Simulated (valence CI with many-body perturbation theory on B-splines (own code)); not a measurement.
Og14+: key properties

Computed by relativistic CI+MBPT: four valence electrons over a frozen Dirac-Fock core [Rn] 5f14, a basis of 7 s, 7 p, 8 d, 6 f, 4 g, 1 h functions for each j, with the one-electron correlation potential Σ1, the two-electron term Σ2, the three-electron term Σ3, Breit, model QED; selected CI, second order for the rest, scaled by the run's own slope (own B-spline code, finite nucleus).

No measured levels were compared; by estimate terms of the open shell hold to 2 to 4 % of their energy, and close levels can change places. Excitations out of the core, of the other parity, are not computed and may begin above about 50.9 eV (a cautious bound); beyond it only levels of the ground parity were kept, without lifetimes. The start configuration was taken from a lighter ion of the sequence.

Levels are named by their leading jj configuration (3d3/2^4 stands for four electrons in 3d with j = 3/2), which in mixed levels can hold well under half, so a name can repeat and another be missing.

Rates and lifetimes use the calculated energies. Strong lines usually hold to 10 to 20 %, long lifetimes can be off by a factor of two.

Q: What is the ground level?

A: (6d3/2^4) J=0, composition 59 % 6d4 3P + 27 % 6d4 5D + 13 % 6d4 1S.

Q: How well does LS coupling describe the low levels?

A: Among the lowest 20 levels the leading LS term, summed over configurations, holds 48 % on average. For single configurations the figures are 48 % in LS and 95 % in jj coupling. Terms mix most in the J = 4 level at 78200 cm⁻¹, where the leading one holds 28 %.

Q: Name the longest-lived excited levels whose lifetime is computed, and their main decay.

A: (6d3/2^3 6d5/2) J=3 at 83667 cm⁻¹ lives 391 ms, mostly by M1 to (6d3/2^3 6d5/2) J=4; (6d3/2^2 6d5/2^2) J=6 at 152080 cm⁻¹ lives 139 ms, mostly by E2 to (6d3/2^3 6d5/2) J=4. The lifetime of (6d3/2^3 6d5/2) J=4 is too uncertain to give, and may be longer.

Q: What is the ionisation energy?

A: 254.21 eV.

Timing: the calculation behind this took 6.5 min (wall time) on one thread of Intel Xeon at 2.3 GHz. The host was shared with other jobs, which can slow a run.
